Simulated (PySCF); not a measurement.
Someone meant to run HF/def2-SVP, IEF-PCM(water) (PySCF) on F2Ge, triplet, at a GFN2-xTB geometry (the spin is typed, not shown lowest).

The PySCF input:
```python
from pyscf import gto, scf, solvent

mol = gto.M(
    atom='''
Ge    0.03625680   -0.02428271    0.33510918
F     0.80633200    1.54792317   -0.58092616
F    -0.93524509   -1.46158465   -0.61057316
''',
    basis='def2-svp',
    spin=2,
    verbose=4,
)

mf = scf.UHF(mol)
mf = mf.PCM()
mf.with_solvent.method = 'IEFPCM-SMD'
mf.with_solvent.eps = 78.3553
mf.kernel()
```

Output, abridged:

```
[INPUT]  2 F      0.806332000000   1.547923170000  -0.580926160000 AA    1.523746645473   2.925150853169  -1.097791340995 Bohr   0.0
[INPUT]  3 F     -0.935245090000  -1.461584650000  -0.610573160000 AA   -1.767357079444  -2.761994696368  -1.153816051410 Bohr   0.0

nuclear repulsion = 166.592977932764
number of shells = 24
number of NR pGTOs = 122
number of NR cGTOs = 60
basis = def2-svp
ecp = {}

******** <class 'pyscf.solvent._attach_solvent.PCMUHF'> ********
method = PCMUHF
initial guess = minao
damping factor = 0
level_shift factor = 0
DIIS = <class 'pyscf.scf.diis.CDIIS'>
diis_start_cycle = 1
diis_space = 8
diis_damp = 0
SCF conv_tol = 1e-09
SCF conv_tol_grad = None
SCF max_cycles = 50
direct_scf = True
direct_scf_tol = 1e-13
number electrons alpha = 26  beta = 24
******** <class 'pyscf.solvent.pcm.PCM'> (In testing) ********

WARN: PCM is an experimental feature. It is still in testing.
Features and APIs may be changed in the future.

lebedev_order = 29 (302 grids per sphere)
eps = 78.3553
frozen = False
Set gradient conv threshold to 3.16228e-05
Traceback (most recent call last):
  File "input.py", line 18, in <module>
  File "<string>", line 2, in kernel
  File "site-packages/pyscf/scf/hf.py", line 2099, in scf
  File "site-packages/pyscf/scf/hf.py", line 132, in kernel
  File "site-packages/pyscf/solvent/_attach_solvent.py", line 88, in get_veff
  File "site-packages/pyscf/solvent/ddcosmo.py", line 764, in kernel
  File "site-packages/pyscf/solvent/pcm.py", line 470, in _get_vind
  File "site-packages/pyscf/solvent/pcm.py", line 445, in build
RuntimeError: Unknown implicit solvent model: IEFPCM-SMD
```

### Question
Why isn't this the intended calculation, and what should change?

### Answer
The model's name is misspelt. The program stops before any SCF cycle: `RuntimeError: Unknown implicit solvent model: IEFPCM-SMD`. Mend: 'IEF-PCM'.
```diff
 mf = mf.PCM()
-mf.with_solvent.method = 'IEFPCM-SMD'
+mf.with_solvent.method = 'IEF-PCM'
 mf.with_solvent.eps = 78.3553
```
The mended run converges to -2273.74971 Eh.
